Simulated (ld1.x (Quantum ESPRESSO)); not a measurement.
**Building the PAW potential for hydrogen (PBEsol, non-relativistic).**

| Property | Result |
| --- | --- |
| Element | hydrogen |
| Generator | ld1.x (Quantum ESPRESSO) 7.5 |
| Type | PAW |
| Functional | PBEsol |
| Relativity | non-relativistic |
| Frozen core | none |
| Valence charge | 1 |
| Reference configuration | 1s1 |
| Partial waves | 1s (bound): rcut 1.25, rcutus 1.45 bohr; 1s channel at 0.2 Ry: rcut 1.25, rcutus 1.45 bohr; 2p channel at -0.05 Ry: rc 1.20 bohr |
| Local potential | the p channel |
| Core correction | none |
| Augmentation charge | PSQ, inside the norm-conserving radii |

All-electron outer shells of the reference configuration (PBEsol, non-relativistic, ld1.x):

```
shell  level (eV)  outermost node (bohr)  outermost maximum (bohr)
   1s       -6.33                      –                      1.05
```

Results:

```
Cutoffs needed                            : 15 Ry and 21 Ry (the cutoffs (Ry, on a coarse ladder) from which the occupation-weighted sum of valence levels, in a spherical-Bessel basis at the reference potential, stays within 10 and 1 mRy of its value at 400 Ry)
Ghost test                                : no extra level below or beside the all-electron valence levels (s, p, d, f tested) (spherical-Bessel basis up to 400 Ry, 20 bohr box)
Lowest eigenvalue of the overlap operator : 0.96 (s channel)
Density cutoff estimated by the generator : 97 Ry
```

Generation and tests took about 0.38 s on one core of a shared server CPU.
